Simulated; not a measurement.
All-electron atom: Eu IV in [Xe] 4f6 (the NIST ground configuration). Calculated with a radial shooting solver on a logarithmic mesh with Libxc functionals: Dirac Kohn-Sham, exchange-only B88, spin-unpolarised, spherical densities, finite nucleus; open shells are shared between the two j in proportion to 2j + 1; Fermi nuclear charge, rms radius 5.1115 fm.

Normalised radial functions P(r) = r R(r) (large component), r in bohr:

r	4d3/2	4f5/2
0.001603	0.0001	0.0000
0.001836	0.0001	0.0000
0.00212	0.0001	0.0000
0.002429	0.0001	0.0000
0.002783	0.0002	0.0000
0.003214	0.0003	0.0000
0.003683	0.0004	0.0000
0.004253	0.0006	0.0000
0.004873	0.0008	0.0000
0.005582	0.0012	0.0000
0.006447	0.0017	0.0000
0.007386	0.0024	0.0000
0.008462	0.0034	0.0000
0.009773	0.0049	0.0000
0.0112	0.0069	0.0000
0.01293	0.0100	0.0001
0.01481	0.0141	0.0001
0.01697	0.0198	0.0002
0.0196	0.0283	0.0004
0.02246	0.0393	0.0006
0.02594	0.0554	0.0009
0.02971	0.0760	0.0015
0.03404	0.1032	0.0024
0.03932	0.1410	0.0040
0.04504	0.1869	0.0063
0.0516	0.2439	0.0098
0.0596	0.3173	0.0156
0.06828	0.3983	0.0237
0.07885	0.4937	0.0366
0.09034	0.5876	0.0541
0.1035	0.6765	0.0789
0.1195	0.7519	0.1152
0.1369	0.7894	0.1614
0.1569	0.7768	0.2213
0.1812	0.6912	0.3013
0.2076	0.5303	0.3928
0.2398	0.2735	0.5050
0.2747	-0.0383	0.6214
0.3147	-0.3902	0.7411
0.3634	-0.7629	0.8620
0.4164	-1.0674	0.9602
0.4809	-1.2919	1.0355
0.5509	-1.3820	1.0706
0.6312	-1.3489	1.0672
0.729	-1.2006	1.0234
0.8351	-0.9908	0.9499
0.9568	-0.7552	0.8535
1.105	-0.5183	0.7362
1.266	-0.3325	0.6197
1.462	-0.1877	0.4980
1.675	-0.0984	0.3904
1.919	-0.0460	0.2942
2.216	-0.0179	0.2079
2.539	-0.0063	0.1422
2.909	-0.0019	0.0917
3.36	-0.0004	0.0534
3.849	-0.0001	0.0295
4.445	0.0000	0.0141
5.093	0.0000	0.0063

4d3/2: eigenvalue -167.85 eV, 1 radial node at r = 0.270 bohr, <r> = 0.646 bohr, 90 % of the charge inside 0.970 bohr. 4f5/2: eigenvalue -32.084 eV, 0 radial nodes, <r> = 0.874 bohr, 90 % of the charge inside 1.49 bohr.

Cost: the run behind this needed 0.13 s (wall time) on one thread (processor not recorded).
